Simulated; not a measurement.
The first iterations of a band of C2H7AlO2 (12 atoms, charge 0, multiplicity 1).

Level of theory: RKS BHLYP-D4/def2-SVP.

* movable images: 5
* climbing image: yes
* spring: 5.0 eV/Å²
* optimiser: quadratic models (default)
* start path: through a guess of the saddle point
* force threshold: 0.05 eV/Å
* iteration limit: 60
* end points: relaxed

First end point:

```xyz
12
Properties=species:S:1:pos:R:3
Al -0.167 0.378 0.813
C 1.490 -0.561 1.156
O -0.942 0.370 -0.684
C -0.837 -0.127 -1.967
H 0.060 -0.747 -2.112
O -0.897 1.258 2.055
H 2.298 -0.192 0.513
H 1.393 -1.633 0.955
H 1.808 -0.440 2.195
H -1.706 -0.746 -2.220
H -0.794 0.688 -2.700
H -1.706 1.753 1.997
```

Last end point:

```xyz
12
Properties=species:S:1:pos:R:3
Al -1.073 0.509 0.160
C 1.615 -0.576 0.565
O -0.638 1.104 -1.376
C -1.282 -0.223 -1.549
H 1.298 0.043 -0.281
O -1.259 0.925 1.765
H 2.608 -0.246 0.877
H 1.650 -1.620 0.252
H 0.943 -0.479 1.423
H -2.207 -0.166 -2.126
H -0.609 -0.964 -1.988
H -1.045 1.694 2.279
```

| iteration | highest image above the first end (eV) | largest band force component (eV/Å) |
| --- | --- | --- |
| 1 | 9.657 | 18.099 |
| 2 | 5.332 | 6.905 |
| 3 | 4.033 | 3.566 |
| 4 | 3.373 | 1.155 |
| 5 | 3.072 | 1.136 |
| 6 | 2.900 | 1.187 |
| 7 | 2.920 | 0.939 |
| 8 | 2.810 | 2.506 |
| 9 | 2.843 | 2.027 |
| 10 | 2.952 | 2.174 |

**Question.** Does the band converge within its limit, and where does its top end?

**Answer.** It converged. It ended after 31 iterations with the highest image 3.768 eV above the first end. Neighbouring images differ by up to 3.3 eV, so the band resolves the path poorly. A vibrational analysis at the climbing image gives 2 clearly imaginary modes (1490i, 69i cm⁻¹): a point of higher order, so a lower path passes nearby. The orbitals stay closed-shell, which can raise the energy where a bond breaks towards radicals; this wasn't checked here.

Run time: 7.6 min on 2 threads of Arm Neoverse V1 (shared host), peak memory 0.26 GiB.
